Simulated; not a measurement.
The same group exchange along the group B, Al, Ga, In.

Computed with an electronic-structure code on PBE0-D4/def2-TZVP structures; ΔE is electronic, products minus reactants. CCSD(T)/CBS adds triple-zeta CCSD(T) − MP2 to the extrapolated MP2 energy (def2 sets, frozen cores). Functionals use def2-TZVPP. Elements past krypton have def2 core potentials. For Br, Ga, In outer-core shells are correlated without core-valence functions, which leaves a few kJ/mol of doubt a bond. Scalar relativity is left out up to krypton. One conformer a species, not always the lowest.

```json
{"reaction": "`ClB(Br)Br` + `CCC(C)Br` → `BrB(Br)Br` + `CCC(C)Cl`", "CCSD(T)/def2-SVP (eV)": "0.20", "ωB97M-V (eV)": "0.18", "CCSD(T)/CBS(def2) (eV)": "0.17"}
{"reaction": "`[Cl][Al]([Br])[Br]` + `CCC(C)Br` → `[Br][Al]([Br])[Br]` + `CCC(C)Cl`", "CCSD(T)/def2-SVP (eV)": "0.05", "ωB97M-V (eV)": "0.07", "CCSD(T)/CBS(def2) (eV)": "0.08"}
{"reaction": "`[Cl][Ga]([Br])[Br]` + `CCC(C)Br` → `[Br][Ga]([Br])[Br]` + `CCC(C)Cl`", "CCSD(T)/def2-SVP (eV)": "-0.06", "ωB97M-V (eV)": "-0.06", "CCSD(T)/CBS(def2) (eV)": "-0.04"}
{"reaction": "`[Cl][In]([Br])[Br]` + `CCC(C)Br` → `[Br][In]([Br])[Br]` + `CCC(C)Cl`", "CCSD(T)/def2-SVP (eV)": "-0.17", "ωB97M-V (eV)": "-0.14", "CCSD(T)/CBS(def2) (eV)": "-0.13"}
```

Largest T1 diagnostic: 0.010, for `[Cl][In]([Br])[Br]`.

Wall times of runs on species here: PBE0-D4/def2-TZVP vibrational analysis (10 runs), 16 s to 5 min each. They ran on 2 to 4 threads of various AMD EPYC, Arm Neoverse and Intel Xeon processors (where recorded), plus one NVIDIA H100 GPU for 2 of the runs. Some shared hosts and GPUs; development build.
